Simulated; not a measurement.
A set of 12 reactions (substitution), with CCSD(T)/CBS values in kJ/mol:

| reaction | ΔE |
| --- | --- |
| `C[C@H]1B[Si@@H]1F` + `OBS` → `CSBO` + `F[SiH]1BC1` | 1.0 |
| `[CH3][Al]([CH3])[OH]` + `[NH2][ZnH]` → `C[NH][ZnH]` + `[CH3][AlH][OH]` | 94.0 |
| `CCO[SiH2]N` + `N[SiH2][GaH2]` → `CN[SiH2][GaH2]` + `CO[SiH2]N` | 51.8 |
| `N[SiH](C=O)CO` + `CCO` → `CCOC=O` + `N[SiH2]CO` | -66.0 |
| `C[SiH2]SS` + `[OH][Y]([OH])[OH]` → `C[O][Y]([OH])[OH]` + `[SiH3]SS` | 104.7 |
| `CCCC(C)C` + `[NH2][GaH2]` → `CC[NH][GaH2]` + `CC(C)C` | 28.4 |
| `COB(N)N` + `[OH][GeH2][SeH]` → `C[O][GeH2][SeH]` + `NB(N)O` | 0.2 |
| `C=CN([SiH3])C(C)(C)C` + `[CH3][SnH]([NH2])[F]` → `[CH3][SnH]([F])[NH]C(C)(C)C` + `C=CN[SiH3]` | -13.8 |
| `CSBCl` + `O[Si]S` → `CS[Si]O` + `SBCl` | -5.9 |
| `C[CH](C)[AlH][SH]` + CH₃NH₂ → `CNC(C)C` + `[AlH2][SH]` | 33.3 |
| `C[SiH2]NCF` + `BCS` → `BCSCF` + `C[SiH2]N` | -4.8 |
| `C=C(Cl)Br` + `BS` → `BSC(=C)Cl` + HBr | -19.3 |

Computed with an electronic-structure code on PBE0-D4/def2-TZVP structures; ΔE is electronic, products minus reactants. CCSD(T)/CBS adds triple-zeta CCSD(T) − MP2 to the extrapolated MP2 energy (def2 sets, frozen cores). This one scheme is used for every species. DFT in def2-TZVPP. B3LYP here is the variant with VWN-RPA as its local correlation; programs differ in this. Elements past krypton have def2 core potentials. For Br, Ga, Ge, Se, Sn, Y outer-core shells are correlated without core-valence functions, which leaves a few kJ/mol of doubt a bond. Scalar relativity is left out up to krypton. One conformer a species, not always the lowest.

Question: Give the mean, mean absolute and largest difference (level minus CCSD(T)/CBS, kJ/mol) for: PBE-D4, r2SCAN-D4, B3LYP-D4, ωB97X-V, ωB97M-V, B2PLYP, PBE, PBE0, B3LYP, HF/def2-TZVPP, SCS-MP2/def2-TZVPP, MP2/def2-QZVPP, SCS-MP2/def2-QZVPP, HF/CBS(def2). (An estimate is asked.)

Answer: Computed: 
| level | mean | mean absolute | largest |
| --- | --- | --- | --- |
| PBE-D4 | -1.8 | 4.2 | -12.3 |
| r2SCAN-D4 | -1.8 | 2.6 | -17.2 |
| B3LYP-D4 | -1.7 | 4.0 | -9.0 |
| ωB97X-V | -2.7 | 4.2 | -9.9 |
| ωB97M-V | -0.3 | 1.9 | -6.2 |
| B2PLYP | -2.0 | 3.6 | -8.8 |
| PBE | -2.7 | 4.8 | -12.5 |
| PBE0 | -2.4 | 3.3 | -10.7 |
| B3LYP | -3.1 | 5.4 | -14.4 |
| HF/def2-TZVPP | -5.8 | 8.7 | -19.5 |
| SCS-MP2/def2-TZVPP | -1.0 | 2.9 | -6.6 |
| MP2/def2-QZVPP | 0.7 | 2.2 | 5.5 |
| SCS-MP2/def2-QZVPP | -0.8 | 1.4 | 3.6 |
| HF/CBS(def2) | -5.9 | 8.6 | -20.2 |

The largest T1 diagnostic in the set is 0.016, for `[NH2][ZnH]` (customary mark 0.02).

CCSD(T)/CBS is a level of theory with its own doubt, and the functionals carry their triple-zeta basis error, so these figures describe this set and don't rank the functionals.

Wall-clock times of runs on species here (2 to 23 atoms): PBE-D4/def2-TZVPP single point (48 runs), 0.4 to 8.5 s each on 2 to 6 threads, plus one NVIDIA H100 GPU for 4 of the runs; B97M-V/def2-TZVPP single point (38 runs), 1 to 21 s each on 2 to 6 threads, plus one NVIDIA H100 GPU for 2 of the runs; MP2/def2-QZVPP single point (37 runs), 4.2 to 59 s each on 2 to 6 threads, plus one NVIDIA H100 GPU for 6 of the runs; PBE0-D4/def2-TZVP vibrational analysis (36 runs), 3.5 s to 5.7 min each on 2 to 4 threads, plus one NVIDIA H100 GPU for 2 of the runs. They ran on various AMD EPYC, Arm Neoverse and Intel Xeon processors (where recorded). Some hosts and some GPUs were shared, so the times are rough. The program was a development build.
